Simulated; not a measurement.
Computed with an electronic-structure code on PBE0-D4/def2-TZVP structures; ΔE is electronic, products minus reactants. CCSD(T)/CBS adds triple-zeta CCSD(T) − MP2 to the extrapolated MP2 energy (def2 sets, frozen cores). This one scheme is used for every species. DFT in def2-TZVPP. B3LYP here is the variant with VWN-RPA as its local correlation; programs differ in this. Each species was taken in one conformer, which may not be the lowest.

Consider the substitution at a C–C bond: `C#CCOC=C` + `BN` → `BNCOC=C` + `C#C`.

```csv
level,ΔE (kcal/mol)
PBE-D4,6.1
ωB97M-V,4.8
B2PLYP,5.3
B3LYP,5.8
HF/def2-TZVPP,4.5
HF/def2-QZVPP,4.5
MP2/def2-QZVPP,5.2
CCSD/CBS(def2),4.5
```

Task: What does CCSD(T)/CBS give? (Estimate.)

Result: Computed: +4.4 kcal/mol. The listed levels differ from it by 1.7, 0.4, 0.9, 1.4, 0.1, 0.1, 0.8, 0.1 kcal/mol.

Largest T1 diagnostic among the species: 0.013.

CCSD(T)/CBS has its own doubt, a few kJ/mol and more with outer-core shells, so smaller differences from it don't rank the levels.

Wall times of runs on species here (4 to 14 atoms): PBE-D4/def2-TZVPP single point (4 runs), 0.4 to 2.7 s each; CCSD(T)/def2-TZVPP single point (4 runs), 1.1 s to 7.6 min each. They ran on 2 to 4 threads of Intel Xeon Platinum 8488C (where recorded). Some hosts were shared, and the program was a development build.
